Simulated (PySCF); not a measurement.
**[Cm(H2O)4]3+ at several levels of theory**

Computed with PySCF 2.14.0 (density fitting, no spin-orbit coupling) at the geometry relaxed with PBE0:

```xyz
13
[Cm(H2O)4]3+ (octet)
Cm   -0.0001    0.0000    0.0000
O     1.3700    1.3686    1.3041
H     2.1769    1.1183    1.8060
H     1.2809    2.3334    1.4689
O    -1.3701   -1.3041    1.3686
H    -1.2808   -1.4691    2.3334
H    -2.1768   -1.8062    1.1183
O     1.3700   -1.3686   -1.3041
H     1.2809   -2.3334   -1.4689
H     2.1769   -1.1183   -1.8060
O    -1.3701    1.3041   -1.3686
H    -2.1768    1.8062   -1.1183
H    -1.2808    1.4691   -2.3334
```

| level | basis | state | HOMO (eV) | gap (eV) | charge on Cm1 (e) | population of f-type functions on Cm1 (core shells left out) | dipole about the centre of mass (D) | largest force component (eV/Å) |
| --- | --- | --- | --- | --- | --- | --- | --- | --- |
| PBE0 | Cm Stuttgart RSC 1997 with ECP60, O def2-SVP, H def2-SVP | octet | -24.11 | 7.79 | 1.66 | 7.26 | 0.00 | 0.01 |
| CAM-B3LYP | the same | octet | -25.60 | 10.52 | 1.57 | 7.28 | 0.00 | 0.14 |
| PBE0 | Cm Stuttgart RSC 1997 with ECP60, O def2-TZVP, H def2-TZVP | octet | -24.09 | 7.76 | 2.02 | 7.16 | 0.00 | 0.21 |

HOMO and gap are taken over both spins. Charges are Mulliken's, which hang on the basis. The relaxation used the grid (50, 194), these runs (75, 302) or, all-electron (x2c bases, spin-free X2C Hamiltonian), (99, 590).

**Question.** What does TPSSh with Cm Stuttgart RSC 1997 with ECP60, O def2-SVP, H def2-SVP give here?

**Answer.** state octet, HOMO (eV) -23.04, gap (eV) 5.50, charge on Cm1 (e) 1.61, population of f-type functions on Cm1 (core shells left out) 7.28, dipole about the centre of mass (D) 0.00, largest force component (eV/Å) 0.25. Time: 39 s on 4 threads of Intel(R) Xeon(R) Platinum 8259CL CPU @ 2.50GHz (Skylake/Cascade Lake), on a shared host, from an already converged density.

No frequency check is given that shows the relaxed geometry to be a minimum. Open shells may have lower solutions than the one found.
